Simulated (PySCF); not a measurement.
Highest occupied level (eV) of eight silicon and germanium compounds: PBE beside M06-2X, computed with PySCF for isolated molecules in the bases named; differences from unrounded values. The eight are the first of their class met in an unordered collection, after screening for sound electronic states; none was chosen by its value. Each molecule has one DFT geometry for both levels.

```
molecule                                                   basis  M06-2X
-----------------------------------------------------  ---------  ------
C2H10O2Si2, SMILES C[C@@H](O[SiH3])[SiH2]O             def2-TZVP   -9.04
C2H8FNSi, SMILES C[C@@H](N)[SiH2]F                     def2-TZVP   -8.45
C3H6FNSi, SMILES C(N)(=C=C[SiH3])F                     def2-TZVP   -7.39
C₃H₇NSi₂, SMILES [SiH3]C1=C[SiH2]N=C1                  def2-TZVP   -8.78
C2H9FOSi2, SMILES C[SiH2]CO[SiH2]F                     def2-TZVP   -9.56
CH7FOSi2, SMILES C[Si@@H](F)O[SiH3]                    def2-TZVP  -10.01
Si(OH)3(SiH3) (H6O3Si2), SMILES O[Si](O)(O)[SiH3]      def2-TZVP   -9.05
Si(Cl)(F)2(SeH) (ClF2HSeSi), SMILES F[Si](F)(Cl)[SeH]  def2-TZVP   -9.12
```

Task: Estimate the PBE values and say how PBE differs from M06-2X over the set. (An estimate is asked for; the answer gives what the named calculation found.)

Result: 
| molecule | PBE | difference |
|---|---|---|
| C2H10O2Si2, SMILES C[C@@H](O[SiH3])[SiH2]O | -6.38 | 2.66 |
| C2H8FNSi, SMILES C[C@@H](N)[SiH2]F | -5.59 | 2.86 |
| C3H6FNSi, SMILES C(N)(=C=C[SiH3])F | -5.04 | 2.35 |
| C₃H₇NSi₂, SMILES [SiH3]C1=C[SiH2]N=C1 | -6.04 | 2.73 |
| C2H9FOSi2, SMILES C[SiH2]CO[SiH2]F | -6.91 | 2.66 |
| CH7FOSi2, SMILES C[Si@@H](F)O[SiH3] | -7.27 | 2.74 |
| Si(OH)3(SiH3) (H6O3Si2), SMILES O[Si](O)(O)[SiH3] | -6.57 | 2.48 |
| Si(Cl)(F)2(SeH) (ClF2HSeSi), SMILES F[Si](F)(Cl)[SeH] | -6.74 | 2.38 |
PBE lies below M06-2X in 0 and above it in 8 of the eight; the mean signed difference is 2.61 and the largest 2.86 eV.
